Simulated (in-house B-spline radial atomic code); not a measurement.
**RPA and G0W0 on BHandHLYP: Hs2+**

Configuration [Rn] 5f14 6d5 7s1, highest spin, mean-field start BHandHLYP. Computed with an all-electron radial atomic-structure program (B-spline basis): all electrons, scalar-relativistic (spin-free one-electron X2C), finite nucleus, each spin shell either full or empty, empty states to l = 9 with an (l + 1/2)⁻⁴ tail; G0W0 by contour deformation at full frequency.

Without the two-electron picture change, the correlation of inner shells comes somewhat too large for so heavy an element.

RPA overbinds a lone outer s electron by self-correlation, and G0W0 tends to as well.

Command:
```bash
python run_gw.py task.json out
```
Settings (radii: box in bohr, nucleus in fm):
```
Z                        108
electrons                106
configuration            [Rn] 5f14 6d5 7s1
hamiltonian              x2c
method                   bhandhlyp
lmax                     9
rms_radius               5.96664
spin_polarised           True
box_radius               17.55
intervals                68
```

Time taken, with all properties: 13 s on 1 thread of Arm Neoverse V2 (shared host).

Energies (hartree):

| term | value |
| --- | --- |
| mean-field total | -42611.44389 |
| Hartree-Fock functional on these orbitals | -42600.35116 |
| direct second order | -11.268 |
| second-order exchange | 2.736 |
| SOSEX correction | 2.6001 |

(1) What is the RPA correlation energy, and what remains with SOSEX?

Quasi-particle levels (eV):

```json
{"level": "7s up", "occupied": "yes", "mean field": "-26.591", "Σx - vxc": "-1.84", "Σc": "?", "QP weight": "?", "G0W0": "?"}
{"level": "6d up", "occupied": "yes", "mean field": "-27.063", "Σx - vxc": "-2.83", "Σc": "-0.37", "QP weight": "0.946", "G0W0": "-30.26"}
{"level": "5f down", "occupied": "yes", "mean field": "-68.11", "Σx - vxc": "-6.22", "Σc": "3.21", "QP weight": "0.903", "G0W0": "-71.13"}
{"level": "5f up", "occupied": "yes", "mean field": "-68.92", "Σx - vxc": "-6.53", "Σc": "3.60", "QP weight": "0.855", "G0W0": "-71.85"}
{"level": "7s down", "occupied": "no", "mean field": "-19.667", "Σx - vxc": "4.59", "Σc": "-2.58", "QP weight": "0.956", "G0W0": "-17.655"}
```

G0W0 = mean field + (Σx - vxc) + Σc, with Σc (partial-wave tail included) taken at the quasi-particle energy. Only the outer levels were computed.

(2) Where does G0W0 put 7s up?

Answers

(1) RPA gives -10.006 hartree (-2.57 eV per electron); RPA + SOSEX gives -7.4058, and the second-order doubles -8.5324 hartree (no singles). RPA lacks exchange-type terms and so overcorrelates at short range.

(2) At -29.739 eV, with Σc = -1.31 eV and a quasi-particle weight of 0.961.
